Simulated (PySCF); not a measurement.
# Rn⁶²⁺: ionisation energy

Rn⁶²⁺ [Ar] 3d6 [3d3/2^4 3d5/2^2, M_J = 4] → Rn⁶³⁺ [Ar] 3d5 [3d3/2^4 3d5/2^1, M_J = 5/2], as a difference of total energies. All numbers are calculated (PySCF 2.14, the two-component X2C-1e Hamiltonian, in an even-tempered Gaussian basis (15 s from 20 bohr⁻², ratio 2.8; 13 p from 26 bohr⁻², ratio 2.8; 8 d from 26 bohr⁻², ratio 2.8; 3 f from 88 bohr⁻², ratio 3)). Correlated levels: [Ne] frozen; the 72 highest virtual spinors dropped. "Screened" scales the spin-orbit matrix elements by Boettger's factors to mimic the two-electron term; Breit and QED terms are absent.

```
                    method  ionisation energy (eV)
           GHF (spin-free)                  6845.6
          GMP2 (spin-free)                  6846.6
 GHF (screened spin-orbit)                  6809.9
GMP2 (screened spin-orbit)                  6809.6
```

Breit and QED terms and the two-electron picture change are absent.

The spin-free rows relax to the high-spin LS determinant and lack the spin-orbit shift.

The labels give the starting determinants; with spin-orbit coupling the two ends relaxed to ⟨J²⟩ = 20.00, ⟨L²⟩ = 13.63, ⟨S²⟩ = 2.75 and ⟨J²⟩ = 8.75, ⟨L²⟩ = 7.03, ⟨S²⟩ = 2.66.

For comparison: 6807 ± 15 eV (theoretical estimate listed by NIST; NIST Atomic Spectra Database, ionization energies).
